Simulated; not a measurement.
Pu, 94 electrons, occupied as [Rn] 5f6 7p2 (not the ground configuration).

Method: Dirac Kohn-Sham, LDA (Slater exchange, Perdew-Wang correlation), spin-unpolarised, spherical densities, finite nucleus; open shells are shared between the two j in proportion to 2j + 1; Fermi nuclear charge, rms radius 5.8948 fm; computed with a radial shooting solver on a logarithmic mesh with Libxc functionals.

Energy parts (eV):
| part | energy |
|---|---|
| total | -806946.74 |
| kinetic | 997956.45 |
| electron-nucleus | -2091934.95 |
| Hartree | 300181.44 |
| exchange-correlation | -13149.69 |

Orbitals (lengths in bohr, moments of r in powers of bohr):
1s1/2: occ. 2; eigenvalue (eV) -121783.1; <r^2> 0.0002469; <r^4> 1.754e-07
2s1/2: occ. 2; eigenvalue (eV) -22935.78; <r^2> 0.003622; <r^4> 0.00002352
2p1/2: occ. 2; eigenvalue (eV) -22166.26; <r^2> 0.002479; <r^4> 0.00001332
2p3/2: occ. 4; eigenvalue (eV) -17909.86; <r^2> 0.003641; <r^4> 0.00002607
3s1/2: occ. 2; eigenvalue (eV) -5830.439; <r^2> 0.02344; <r^4> 0.0008356
3p1/2: occ. 2; eigenvalue (eV) -5472.901; <r^2> 0.02098; <r^4> 0.0007038
3p3/2: occ. 4; eigenvalue (eV) -4486.809; <r^2> 0.02707; <r^4> 0.001147
3d3/2: occ. 4; eigenvalue (eV) -3912.109; <r^2> 0.02025; <r^4> 0.0007216
3d5/2: occ. 6; eigenvalue (eV) -3714.211; <r^2> 0.02186; <r^4> 0.0008290
4s1/2: occ. 2; eigenvalue (eV) -1503.816; <r^2> 0.1082; <r^4> 0.01679
4p1/2: occ. 2; eigenvalue (eV) -1340.401; <r^2> 0.1075; <r^4> 0.01695
4p3/2: occ. 4; eigenvalue (eV) -1080.259; <r^2> 0.1346; <r^4> 0.02639
4d3/2: occ. 4; eigenvalue (eV) -817.8222; <r^2> 0.1332; <r^4> 0.02732
4d5/2: occ. 6; eigenvalue (eV) -770.2735; <r^2> 0.1417; <r^4> 0.03083
4f5/2: occ. 6; eigenvalue (eV) -424.6247; <r^2> 0.1335; <r^4> 0.03161
4f7/2: occ. 8; eigenvalue (eV) -411.9990; <r^2> 0.1377; <r^4> 0.03351
5s1/2: occ. 2; eigenvalue (eV) -337.9397; <r^2> 0.4581; <r^4> 0.2941
5p1/2: occ. 2; eigenvalue (eV) -273.0600; <r^2> 0.4947; <r^4> 0.3492
5p3/2: occ. 4; eigenvalue (eV) -209.4681; <r^2> 0.6210; <r^4> 0.5513
5d3/2: occ. 4; eigenvalue (eV) -113.9368; <r^2> 0.7795; <r^4> 0.9192
5d5/2: occ. 6; eigenvalue (eV) -104.4904; <r^2> 0.8341; <r^4> 1.055
6s1/2: occ. 2; eigenvalue (eV) -51.7225; <r^2> 2.253; <r^4> 7.332
6p1/2: occ. 2; eigenvalue (eV) -32.9842; <r^2> 2.847; <r^4> 12.15
6p3/2: occ. 4; eigenvalue (eV) -22.9994; <r^2> 3.850; <r^4> 22.57
5f5/2: occ. 2.57143; eigenvalue (eV) -5.3963; <r^2> 2.443; <r^4> 15.43
5f7/2: occ. 3.42857; eigenvalue (eV) -4.3703; <r^2> 2.689; <r^4> 19.87
7p1/2: occ. 0.666667; eigenvalue (eV) -2.8187; <r^2> 28.70; <r^4> 1303
7p3/2: occ. 1.33333; eigenvalue (eV) -2.0887; <r^2> 38.60; <r^4> 2316

The highest occupied level is 7p3/2 at -2.089 eV. The electron density at the nucleus is 7.213e+06 e/bohr^3. Summed over all electrons, <r^2> = 128.9 bohr^2, which gives a Langevin (diamagnetic) susceptibility term of -102 x 10^-6 cm^3/mol. The density falls to 0.001 e/bohr^3 at r = 5.67 bohr.

Time and hardware: the calculation behind this took 0.28 s of wall time on one thread (processor not recorded).
